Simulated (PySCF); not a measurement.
# Working out the ionisation energy of Te

Te [Kr] 4d10 5s2 5p4 (3P) → Te⁺ [Kr] 4d10 5s2 5p3 (4S). All numbers are calculated (PySCF 2.14, scalar relativity by spin-free X2C-1e, in aug-cc-pwCVTZ-DK3 with one added diffuse shell each of s, p, d, f type (11s10p8d5f1g, 125 functions)). Frozen: [Ar] 3d10. Energies in hartree (1 hartree = 27.21139 eV):

```tsv
part	Te (lower)	Te⁺ (upper)
UHF	-6790.628012	-6790.343765
CCSD correlation	-0.768653	-0.738066
(T)	-0.018695	-0.017001
```

Question: What does Hartree-Fock give?

Answer: (-6790.343765) − (-6790.628012) = 0.284247 hartree = 7.735 eV.

Question: What do CCSD and CCSD(T) give?

Answer: The CCSD correlation energies differ by 0.030587 hartree = 0.832 eV and the triples by 0.001694 hartree = 0.046 eV, so CCSD gives 8.567 eV and CCSD(T) 8.613 eV.

Measured between the centres of the two terms (NIST): 8.749 eV, so CCSD(T) (valence and next inner shell) is off by -0.136 eV.

What remains against the reference includes basis incompleteness, the frozen core and higher excitations.

Of two of the runs behind this (PySCF), the shorter took 8.3 min of wall time and the longer 9.2 min, on one thread of Arm Neoverse V2. The hosts were shared, so the times are rough. Work shared with other runs, such as the integrals, isn't counted.
